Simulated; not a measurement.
Reactions of CH₅BO₂S₂, SMILES `CSSB(O)O`.

Gas-phase electronic energies from the program, PBE0-D4/def2-TZVP geometries. CCSD(T)/CBS adds triple-zeta CCSD(T) − MP2 to the extrapolated MP2 energy (def2 sets, frozen cores). This one scheme is used for every species. DFT in def2-TZVPP. Elements past krypton have def2 core potentials. For Ge, Te outer-core shells are correlated without core-valence functions, which leaves a few kJ/mol of doubt a bond. Scalar relativity is left out up to krypton. One conformer a species, not always the lowest.

| reaction | ωB97M-V (kcal/mol) | PBE0-D4 (kcal/mol) | CCSD(T)/CBS(def2) (kcal/mol) |
| --- | --- | --- | --- |
| `CSSB(O)O` + H–F → `OB(O)F` + `CSS` | -18.1 | -15.7 | -16.2 |
| `CSSB(O)O` + `C[SiH2]O` → `C[SiH2]OB(O)O` + `CSS` | -15.4 | -13.4 | -15.0 |
| `CSSB(O)O` + `[OH][GeH3]` → `OB(O)[O][GeH3]` + `CSS` | -16.0 | -13.8 | -15.7 |
| `CSSB(O)O` + `FC(F)(F)S` → `OB(O)SC(F)(F)F` + `CSS` | 1.9 | 2.7 | 2.4 |
| `CSSB(O)O` + H₂Te → `OB(O)[TeH]` + `CSS` | 9.4 | 9.3 | 8.1 |

Largest T1 diagnostic: 0.013, for `OB(O)SC(F)(F)F`.

Wall-clock times of runs on species here: PBE0-D4/def2-TZVP vibrational analysis (10 runs), 1.2 s to 4 min each. They ran on 2 to 4 threads of Arm Neoverse V1 or Intel Xeon 6975P-C (where recorded). Some shared hosts; development build.
